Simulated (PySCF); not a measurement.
**A run, input to output**

The script drives PySCF SCF with an in-house response code with single-precision fitted integrals, so total energies wander by about 1e-6 Eh between cycles (the fitting error itself is about 1e-3 Eh and cancels in differences); atoms count from 0. Pop asks for populations, which are stored and not printed.

Job and coordinates (Å):

```
{"job": {"kind": "nmr", "xc": "KT3", "basis": "pcSseg-1", "pop": false}, "charge": 0, "multiplicity": 1}
C     -0.511665     0.000024     0.000703
C      1.253458    -1.765407    -0.010531
C     -0.501586    -1.766068    -1.765948
C      1.253646    -0.010810    -1.764856
C      0.377791    -0.889943    -2.663401
C      0.377579    -2.663663    -0.889916
C     -1.395811    -0.886024    -0.885557
C     -0.509981    -0.001276    -3.535699
C      1.266097    -1.777720    -3.538453
C     -0.509582    -3.535915    -0.000816
C      1.264999    -3.539048    -1.778013
C     -4.051137     0.000540     0.000622
C     -2.276600    -1.765029     0.008452
C     -2.276738     0.007911    -1.764323
C     -0.509752     0.003068     3.536798
C     -0.518230    -1.763707     1.764911
C      1.254370     0.010402     1.765472
C      0.375153    -0.884106     0.884479
C     -1.388752    -2.653587     0.878549
C     -1.388561    -0.876915     2.654602
C     -2.276378    -0.007041     1.765917
C     -3.166301    -0.878327     0.879489
C     -0.509745     3.536382     0.003249
C      1.253880     1.765147     0.010712
C     -0.518278     1.764262    -1.763178
C      0.375027     0.883832    -0.883486
C     -1.388964     0.878005    -2.653031
C     -1.388761     2.654082    -0.876410
C     -2.276023     1.765348    -0.006045
C     -3.166132     0.879533    -0.877711
C      1.268043     1.777573     3.538549
C     -0.499758     1.766144     1.766871
C      1.267275     3.538648     1.777776
C      0.378826     2.663788     0.890425
C      0.379276     0.889913     2.664152
C     -1.394882     0.886398     0.887314
C      3.021119    -0.000658     0.000046
C      3.026101    -1.777594    -1.776762
C      2.147104    -2.659500    -2.658738
C      2.151013    -0.889233    -0.888759
C      3.027719     1.777215     1.775789
C      2.151656     0.888735     0.888877
C      2.149333     2.658963     2.658555
H      1.885476    -2.398378     0.626500
H     -1.139257    -2.398300    -2.398338
H      1.885129     0.626979    -2.397520
H     -1.135618    -0.623846    -4.180646
H      0.114322     0.624334    -4.178877
H      0.641901    -2.401113    -4.183359
H      1.890269    -1.152933    -4.182039
H     -1.135033    -4.181343    -0.622845
H      0.114713    -4.178502     0.625362
H      0.639770    -4.181836    -2.402610
H      1.887800    -4.184683    -1.153928
H     -4.693691    -0.624005    -0.624577
H     -4.694159     0.625230     0.625195
H     -2.910921    -2.398494    -0.624983
H     -2.910861    -0.625824    -2.397774
H      0.112862    -0.621779     4.182238
H     -1.135483     0.627857     4.179511
H      0.115548    -2.396909     2.398693
H      1.886342    -0.627279     2.397697
H     -2.022306    -3.286216     1.513057
H     -2.022011    -1.510885     3.287709
H     -2.910382     0.627163     2.398989
H     -3.796639    -1.513145     1.514784
H      0.113297     4.181164    -0.621881
H     -1.135317     4.179485     0.627609
H      1.885959     2.397370    -0.627009
H      0.115512     2.398307    -2.396329
H     -2.022185     1.512665    -3.285833
H     -2.022465     3.287481    -1.510276
H     -2.909972     2.398435     0.628129
H     -3.796093     1.515045    -1.513004
H      0.643897     2.401105     4.183420
H      1.891981     1.152941     4.182377
H     -1.137142     2.398361     2.399088
H      0.642571     4.182859     2.401420
H      1.890471     4.183190     1.153108
H      3.665550    -0.625466     0.624319
H      3.666933     0.622875    -0.624094
H      3.670221    -1.153252    -2.400658
H      3.669659    -2.401278    -1.151712
H      2.780739    -3.292171    -3.291124
H      3.670222     2.401288     1.150029
H      3.672887     1.153183     2.398685
H      2.782781     3.291944     3.291036
```

Command:

```bash
OMP_NUM_THREADS=8 python large_run.py task.json out
```

**Question.** What does the program print?

**Answer.** 
```
start: PBE on a coarse grid of 65433 points
cycle   1  E = -1662.0505923464  dE =  7.442e+00  |g| = 1.278e+00  |ddm| = 1.069e+01
cycle   2  E = -1660.6877984470  dE =  1.363e+00  |g| = 2.702e+00  |ddm| = 5.993e+00
cycle   3  E = -1662.4332634028  dE = -1.745e+00  |g| = 6.375e-01  |ddm| = 5.609e+00
cycle   4  E = -1662.5134820696  dE = -8.022e-02  |g| = 1.544e-01  |ddm| = 1.396e+00
cycle   5  E = -1662.5183390874  dE = -4.857e-03  |g| = 4.804e-02  |ddm| = 2.687e-01
cycle   6  E = -1662.5187392520  dE = -4.002e-04  |g| = 2.285e-02  |ddm| = 1.012e-01
cycle   7  E = -1662.5188557036  dE = -1.165e-04  |g| = 3.123e-03  |ddm| = 3.286e-02
final grid: 578978 points
cycle   8  E = -1692.7957386529  dE = -1.023e-01  |g| = 3.604e-02  |ddm| = 1.334e+00
cycle   9  E = -1692.7957768336  dE = -3.818e-05  |g| = 3.999e-02  |ddm| = 1.238e-01
cycle  10  E = -1692.7959819537  dE = -2.051e-04  |g| = 2.566e-02  |ddm| = 1.176e-01
cycle  11  E = -1692.7961243531  dE = -1.424e-04  |g| = 5.514e-03  |ddm| = 5.834e-02
cycle  12  E = -1692.7961335960  dE = -9.243e-06  |g| = 1.053e-03  |ddm| = 9.852e-03
cycle  13  E = -1692.7961317432  dE =  1.853e-06  |g| = 5.531e-04  |ddm| = 2.337e-03
cycle  14  E = -1692.7961333867  dE = -1.643e-06  |g| = 1.239e-04  |ddm| = 1.053e-03
cycle  15  E = -1692.7961307227  dE =  2.664e-06  |g| = 5.283e-05  |ddm| = 3.380e-04
converged SCF energy = -1692.7961307227

GIAO shielding tensors (ppm)
atom      isotropic    diamagn.    paramagn.     s11        s22        s33       span
  0 C      142.339     218.477     -76.138    140.542    142.377    144.099      3.556
  1 C      127.030     228.590    -101.560    117.851    123.758    139.480     21.628
  2 C      126.991     232.818    -105.827    117.310    123.389    140.274     22.965
  3 C      127.036     228.591    -101.555    117.828    123.794    139.485     21.657
  4 C      148.652     242.074     -93.422    145.620    148.751    151.584      5.964
  5 C      148.679     242.056     -93.377    145.678    148.765    151.595      5.917
  6 C      144.736     227.904     -83.168    143.750    144.303    146.156      2.406
  7 C      135.636     244.996    -109.361    127.194    129.888    149.825     22.630
  8 C      135.385     245.158    -109.773    127.120    128.458    150.578     23.458
  9 C      135.651     244.987    -109.336    127.218    129.888    149.846     22.628
 10 C      135.397     245.173    -109.776    127.089    128.475    150.627     23.538
 11 C      141.833     251.794    -109.961    136.975    143.228    145.294      8.319
 12 C      133.879     236.266    -102.387    122.552    132.997    146.088     23.536
 13 C      133.854     236.277    -102.423    122.547    132.931    146.085     23.538
 14 C      135.646     245.002    -109.356    127.199    129.899    149.840     22.641
 15 C      133.841     231.687     -97.846    122.947    133.429    145.147     22.200
 16 C      127.064     228.577    -101.513    117.846    123.858    139.488     21.642
 17 C      145.474     224.383     -78.909    143.855    146.138    146.429      2.574
 18 C      140.860     243.933    -103.072    132.202    136.991    153.388     21.187
 19 C      140.880     243.919    -103.040    132.207    137.048    153.384     21.177
 20 C      133.850     236.287    -102.436    122.529    132.925    146.097     23.568
 21 C      140.511     245.663    -105.153    131.387    137.870    152.275     20.887
 22 C      135.633     245.014    -109.381    127.184    129.883    149.833     22.650
 23 C      127.029     228.600    -101.570    117.769    123.836    139.482     21.714
 24 C      133.807     231.673     -97.866    122.891    133.404    145.125     22.235
 25 C      145.481     224.368     -78.887    143.865    146.163    146.417      2.552
 26 C      140.851     243.929    -103.078    132.173    137.005    153.377     21.204
 27 C      140.832     243.934    -103.102    132.109    137.003    153.383     21.274
 28 C      133.853     236.275    -102.422    122.534    132.934    146.092     23.558
 29 C      140.477     245.672    -105.195    131.346    137.794    152.291     20.945
 30 C      135.416     245.160    -109.744    127.129    128.470    150.648     23.519
 31 C      126.992     232.857    -105.866    117.418    123.274    140.282     22.864
 32 C      135.387     245.181    -109.793    127.086    128.465    150.611     23.526
 33 C      148.690     242.069     -93.379    145.680    148.806    151.583      5.903
 34 C      148.698     242.070     -93.373    145.650    148.804    151.639      5.990
 35 C      144.752     227.913     -83.160    143.796    144.366    146.094      2.299
 36 C      129.461     238.701    -109.241    116.451    118.765    153.165     36.714
 37 C      135.518     242.774    -107.257    126.999    128.428    151.127     24.128
 38 C      149.331     253.240    -103.908    143.708    144.467    159.820     16.112
 39 C      148.816     240.063     -91.247    144.240    149.942    152.265      8.026
 40 C      135.540     242.760    -107.220    127.024    128.456    151.141     24.117
 41 C      148.788     240.069     -91.281    144.235    149.903    152.228      7.993
 42 C      149.326     253.239    -103.913    143.681    144.482    159.815     16.135
 43 H       30.815      34.625      -3.810     28.862     30.036     33.546      4.684
 44 H       30.752      37.050      -6.298     28.878     29.640     33.739      4.861
 45 H       30.816      34.621      -3.805     28.861     30.038     33.547      4.686
 46 H       30.222      31.552      -1.330     25.958     28.209     36.499     10.542
 47 H       30.230      31.032      -0.802     26.068     28.182     36.439     10.371
 48 H       30.337      31.013      -0.676     26.288     28.093     36.630     10.343
 49 H       30.344      30.584      -0.240     26.460     28.051     36.522     10.061
 50 H       30.225      31.550      -1.325     25.956     28.215     36.504     10.547
 51 H       30.231      31.031      -0.800     26.069     28.184     36.440     10.371
 52 H       30.337      31.017      -0.680     26.295     28.092     36.624     10.329
 53 H       30.343      30.582      -0.240     26.453     28.050     36.524     10.071
 54 H       29.721      30.982      -1.260     26.019     26.049     37.096     11.077
 55 H       29.719      30.980      -1.261     26.014     26.048     37.096     11.081
 56 H       30.361      34.426      -4.066     26.180     29.330     35.572      9.392
 57 H       30.360      34.428      -4.068     26.181     29.327     35.570      9.389
 58 H       30.229      31.030      -0.801     26.058     28.182     36.445     10.387
 59 H       30.227      31.559      -1.332     25.971     28.212     36.498     10.527
 60 H       30.415      32.538      -2.123     26.270     29.579     35.396      9.126
 61 H       30.815      34.615      -3.800     28.857     30.038     33.549      4.691
 62 H       30.093      32.610      -2.517     24.838     27.811     37.628     12.790
 63 H       30.094      32.609      -2.515     24.838     27.815     37.630     12.792
 64 H       30.361      34.436      -4.075     26.182     29.333     35.569      9.387
 65 H       30.091      32.907      -2.815     25.244     27.504     37.526     12.283
 66 H       30.230      31.041      -0.812     26.062     28.184     36.442     10.380
 67 H       30.228      31.569      -1.341     25.971     28.216     36.498     10.527
 68 H       30.815      34.625      -3.809     28.861     30.040     33.545      4.685
 69 H       30.413      32.537      -2.125     26.268     29.579     35.391      9.123
 70 H       30.092      32.615      -2.523     24.835     27.815     37.626     12.791
 71 H       30.089      32.613      -2.524     24.830     27.814     37.623     12.793
 72 H       30.362      34.437      -4.075     26.183     29.332     35.570      9.387
 73 H       30.089      32.911      -2.822     25.242     27.502     37.522     12.280
 74 H       30.339      31.014      -0.675     26.288     28.096     36.632     10.343
 75 H       30.346      30.584      -0.238     26.461     28.052     36.525     10.064
 76 H       30.762      37.074      -6.312     28.896     29.648     33.743      4.847
 77 H       30.339      31.022      -0.684     26.294     28.096     36.627     10.333
 78 H       30.345      30.593      -0.247     26.461     28.053     36.523     10.062
 79 H       30.728      31.315      -0.587     26.315     30.289     35.580      9.264
 80 H       30.727      31.318      -0.592     26.308     30.290     35.582      9.273
 81 H       30.379      30.247       0.132     26.119     28.562     36.455     10.335
 82 H       30.381      30.246       0.134     26.123     28.566     36.453     10.331
 83 H       29.820      28.702       1.118     25.111     25.238     39.111     14.000
 84 H       30.380      30.246       0.134     26.126     28.563     36.453     10.327
 85 H       30.380      30.240       0.140     26.116     28.564     36.459     10.343
 86 H       29.817      28.701       1.116     25.110     25.233     39.109     13.998
```

The run took 76 s of wall time on 8 threads of Arm Neoverse V1 (shared host), peak memory 5.4 GiB.
